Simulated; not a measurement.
Ionisation ladder of einsteinium, from Es XXV to Es XLVI. Each ion is in the ground configuration listed by NIST, and IE = E(next ion) - E(this ion). Method: scalar-relativistic Kohn-Sham, SCAN, spin-polarised, spherical densities, finite nucleus; open shells are filled with parallel spins first (spin-orbit coupling, left out, can overturn this in heavy ions); meta-GGA in the generalised Kohn-Sham scheme; Fermi nuclear charge, rms radius 5.85 fm (estimated from 0.836 A^(1/3) + 0.57 fm); computed with a radial shooting solver on a logarithmic mesh with Libxc functionals.

\begin{tabular}{lrrrrrrrrr}
species & configuration & E (hartree) & IE, Delta-SCF (eV) & -e(HOMO) (eV) & HOMO & <r> HOMO (bohr) & IE, NIST (eV) & kind & error (eV) \\ \hline
Es XXV & [Xe] 4f14 5d7 & -33589.5261 & 677.92 & 662.69 & 5d down & 0.681 & 672 & theory & +5.9 \\
Es XXVI & [Xe] 4f14 5d6 & -33564.6128 & 709.44 & 694.22 & 5d down & 0.675 & 705 & theory & +4.4 \\
Es XXVII & [Xe] 4f14 5d5 & -33538.5415 & 753.06 & 737.19 & 5d up & 0.669 & 738 & theory & +15.1 \\
Es XXVIII & [Xe] 4f14 5d4 & -33510.8669 & 786.12 & 770.13 & 5d up & 0.664 & 790 & theory & -3.9 \\
Es XXIX & [Xe] 4f14 5d3 & -33481.9776 & 819.37 & 803.31 & 5d up & 0.658 & 824 & theory & -4.6 \\
Es XXX & [Xe] 4f14 5d2 & -33451.8663 & 852.80 & 836.68 & 5d up & 0.653 & 861 & theory & -8.2 \\
Es XXXI & [Xe] 4f14 5d1 & -33420.5263 & 886.35 & 870.22 & 5d up & 0.648 & 895 & theory & -8.6 \\
Es XXXII & [Xe] 4f14 & -33387.9535 & 1086.9 & 1070.1 & 5p & 0.598 & 1060 & theory & +26.9 \\
Es XXXIII & [Kr] 4d10 4f14 5s2 5p5 & -33348.0099 & 1123.0 & 1105.6 & 5p down & 0.594 & 1100 & theory & +23.0 \\
Es XXXIV & [Kr] 4d10 4f14 5s2 5p4 & -33306.7395 & 1159.0 & 1142.8 & 5p down & 0.590 & 1140 & theory & +19.0 \\
Es XXXV & [Kr] 4d10 4f14 5s2 5p3 & -33264.1483 & 1206.7 & 1189.4 & 5p up & 0.587 & 1180 & theory & +26.7 \\
Es XXXVI & [Kr] 4d10 4f14 5s2 5p2 & -33219.8033 & 1243.6 & 1225.9 & 5p up & 0.584 & 1310 & theory & -66.4 \\
Es XXXVII & [Kr] 4d10 4f14 5s2 5p1 & -33174.1007 & 1280.5 & 1263.9 & 5p up & 0.580 & 1360 & theory & -79.5 \\
Es XXXVIII & [Kr] 4d10 4f14 5s2 & -33127.0440 & 1493.0 & 1475.5 & 5s & 0.531 & 1480 & theory & +13.0 \\
Es XXXIX & [Kr] 4d10 4f14 5s1 & -33072.1760 & 1537.8 & 1520.2 & 5s up & 0.528 & 1530 & theory & +7.8 \\
Es XL & [Kr] 4d10 4f14 & -33015.6612 & 1835.7 & 1800.5 & 4f & 0.296 & 1690 & theory & +145.7 \\
Es XLI & [Kr] 4d10 4f13 & -32948.2017 & 1908.0 & 1872.5 & 4f down & 0.293 & 1780 & theory & +128.0 \\
Es XLII & [Kr] 4d10 4f12 & -32878.0840 & 1981.2 & 1945.3 & 4f down & 0.291 & 1870 & theory & +111.2 \\
Es XLIII & [Kr] 4d10 4f11 & -32805.2759 & 2055.3 & 2018.9 & 4f down & 0.288 & 1950 & theory & +105.3 \\
Es XLIV & [Kr] 4d10 4f10 & -32729.7464 & 2130.1 & 2093.4 & 4f down & 0.286 & 2040 & theory & +90.1 \\
Es XLV & [Kr] 4d10 4f9 & -32651.4658 & 2205.8 & 2168.7 & 4f down & 0.283 & 2130 & theory & +75.8 \\
Es XLVI & [Kr] 4d10 4f8 & -32570.4059 & 2282.1 & 2244.8 & 4f down & 0.281 & 2220 & theory & +62.1 \\
\end{tabular}

Reference values: NIST Atomic Spectra Database (exp. = measured, semi-emp. = semi-empirical, theory = theoretical value adopted there). The ionisation energy per charge of the ion left behind rises most, in proportion, at Es XXXII ([Xe] 4f14), from 28.592 to 33.966 eV. Open shells are spherical and high-spin; term and fine-structure splittings are not resolved. Spin-orbit splitting is averaged out at the scalar-relativistic level.

Cost: 23 timed runs behind this took 0.26 to 0.35 s of wall time each (median 0.32 s), on one thread (processor not recorded).
